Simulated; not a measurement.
All-electron atom: neutral cadmium in [Kr] 4d7.5 5s2 5p2.5 (fractional occupations, a model configuration). All-electron calculation, Dirac Kohn-Sham, PBE, spin-unpolarised, spherical densities, finite nucleus; open shells are shared between the two j in proportion to 2j + 1; Fermi nuclear charge, rms radius 4.6087 fm. Program: a radial shooting solver on a logarithmic mesh with Libxc functionals.

Normalised radial functions P(r) = r R(r) (large component), r in bohr:

r,5p3/2
0.005277,0.0038
0.007095,0.0065
0.009463,0.0108
0.01272,0.0178
0.0171,0.0287
0.023,0.0444
0.03067,0.0646
0.04124,0.0882
0.05544,0.1081
0.07454,0.1110
0.09942,0.0812
0.1337,0.0072
0.1797,-0.0941
0.2416,-0.1657
0.3223,-0.1360
0.4333,0.0181
0.5825,0.2072
0.7769,0.2672
1.045,0.1053
1.404,-0.2064
1.888,-0.4901
2.518,-0.6108
3.386,-0.5453
4.552,-0.3625
6.12,-0.1797
8.163,-0.0649
10.97,-0.0145

5p3/2: eigenvalue -4.053 eV, 3 radial nodes at r = 0.137, 0.421, 1.16 bohr, <r> = 3.25 bohr, 90 % of the charge inside 4.96 bohr.

The run behind this took 0.16 s of wall time on one thread (processor not recorded).
